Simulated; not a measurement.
C5+, 1 electrons, occupied as 1s0.5 2s0.5 (fractional occupations, a model configuration).

All-electron calculation, scalar-relativistic Kohn-Sham, LDA (Slater exchange, Perdew-Wang correlation), spin-polarised, spherical densities, finite nucleus; open shells are filled with parallel spins first; Fermi nuclear charge, rms radius 2.4702 fm. Program: a radial shooting solver on a logarithmic mesh with Libxc functionals.

Energy parts (Ry):
total: -22.49921
kinetic: 22.47768
electron-nucleus: -44.98469
Hartree: 1.77810
exchange-correlation: -1.77029

Orbitals (lengths in bohr, moments of r in powers of bohr; r(max) is where P^2 peaks; r(90%) holds 90 % of the orbital's charge):
orbital,occ.,eigenvalue (Ry),r(max),<r^2>,r(90%)
1s up,0.5,-34.63523,0.1651,0.08233,0.441
2s up,0.5,-7.95897,0.8909,1.224,1.56
2p up,0,-7.76274,0.6973,0.9105,1.39
3s up,0,-3.25762,2.253,6.265,3.39

The highest occupied level is 2s up at -108.29 eV. The spin density at the nucleus is 39.66 e/bohr^3 (1s 35.61, 2s 4.05). The density falls to 0.001 e/bohr^3 at r = 1.94 bohr. The electron density at the nucleus is 39.66 e/bohr^3 (large components only). Summed over all electrons, <r^2> = 0.6534 bohr^2, which gives a Langevin (diamagnetic) susceptibility term of -0.517 x 10^-6 cm^3/mol. Spin moment in Bohr magnetons: 1.

Run on one thread of a shared host, so times are rough (Arm Neoverse V2): 0.03 s of CPU time, 0.03 s wall, 13 iterations on 2189 mesh points.
